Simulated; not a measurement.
C3H9BO can be A, `CCB(C)O`, or B, `CBCCO`.

Program: an electronic-structure code. Geometries: PBE0-D4/def2-TZVP. ΔE: electronic, gas phase. CCSD(T)/CBS is the MP2 limit (def2-TZVPP, def2-QZVPP) plus CCSD(T) − MP2 in def2-TZVPP, frozen cores. DFT in def2-TZVPP. B3LYP here is the variant with VWN-RPA as its local correlation; programs differ in this. Each species was taken in one conformer, which may not be the lowest.

Question: Which is lower in electronic energy at CCSD(T)/CBS, and by how much? (Estimate.)

Answer: The calculation gave: A, by 54.7 kcal/mol.

Question: Give E(B) − E(A) in kcal/mol with B2PLYP, CCSD/def2-TZVPP, ωB97M-V, CCSD(T)/def2-TZVPP, r2SCAN-D4, B3LYP-D4, LDA (SPW92). (An estimate is asked.)

Answer: the program gave: B2PLYP 54.8, CCSD/def2-TZVPP 54.6, ωB97M-V 54.4, CCSD(T)/def2-TZVPP 54.8, r2SCAN-D4 54.9, B3LYP-D4 54.1, LDA (SPW92) 55.2. None reverses the order clearly.

Question: Does the order hold for the free energy at 298.15 K (harmonic terms from PBE0-D4)? (An estimate is asked.)

Answer: the program gave: Yes: G(B) − G(A) = +52.8 kcal/mol, for one conformer each. Modes under 60 cm⁻¹, often nearly free rotors, make the harmonic entropy too high.

Largest T1 diagnostic: 0.011.

From BLYP to BHLYP (50 % exact exchange), in def2-TZVPP and without D4, E(B) − E(A) moves by +0.8 kcal/mol. In def2-TZVPP, CCSD(T) changes the Hartree–Fock value by +2.1 kcal/mol (the triples alone add +0.3 kcal/mol) and MP2 changes it by +3.4 kcal/mol.

Wall times of runs on species here (14 atoms): PBE0-D4/def2-TZVPP single point (2 runs), 2.5 to 3 s each; B97M-V/def2-TZVPP single point (2 runs), 6 to 9.5 s each; MP2/def2-QZVPP single point (2 runs), 22 to 31 s each; CCSD(T)/def2-TZVPP single point (2 runs), 2.4 to 4.1 min each. They ran on 4 threads of Arm Neoverse V2 or virtual AMD Turin. The hosts were shared, so the times are rough. The program was a development build.
